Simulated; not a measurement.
Reactions of H4OPSb, SMILES `P[O][SbH2]`.

Program: an electronic-structure code. Geometries: PBE0-D4/def2-TZVP. ΔE: electronic, gas phase. CCSD(T)/CBS adds triple-zeta CCSD(T) − MP2 to the extrapolated MP2 energy (def2 sets, frozen cores). This one scheme is used for every species. Functionals use def2-TZVPP. Elements past krypton have def2 core potentials. For Ga, Sb outer-core shells are correlated without core-valence functions, which leaves a few kJ/mol of doubt a bond. Scalar relativity is left out up to krypton. Each species was taken in one conformer, which may not be the lowest.

| reaction | ωB97X-V (kJ/mol) | MP2/CBS(def2) (kJ/mol) |
| --- | --- | --- |
| `P[O][SbH2]` + `CCN[SiH3]` → `CCN([SiH3])P` + `[OH][SbH2]` | 3 | -2 |
| `P[O][SbH2]` + `CNC` → `CN(C)P` + `[OH][SbH2]` | 6 | 2 |
| `P[O][SbH2]` + `OB(F)F` → `FB(F)OP` + `[OH][SbH2]` | 17 | 23 |
| `P[O][SbH2]` + `N[SiH3]` → `[SiH3]NP` + `[OH][SbH2]` | 6 | 6 |
| `P[O][SbH2]` + `[PH2][GaH2]` → `P[PH][GaH2]` + `[OH][SbH2]` | -5 | -21 |

Problem. Give the CCSD(T)/CBS values in the same order. (An estimate is asked.)

Solution. Computed: 0, 5, 20, 6, -16 kJ/mol.

Largest T1 diagnostic: 0.015, for `P[O][SbH2]`.

Wall-clock times of runs on species here: PBE0-D4/def2-TZVP vibrational analysis (11 runs), 15 s to 5 min each. They ran on 2 to 4 threads of various AMD EPYC, Arm Neoverse and Intel Xeon processors (where recorded). Some shared hosts; development build.
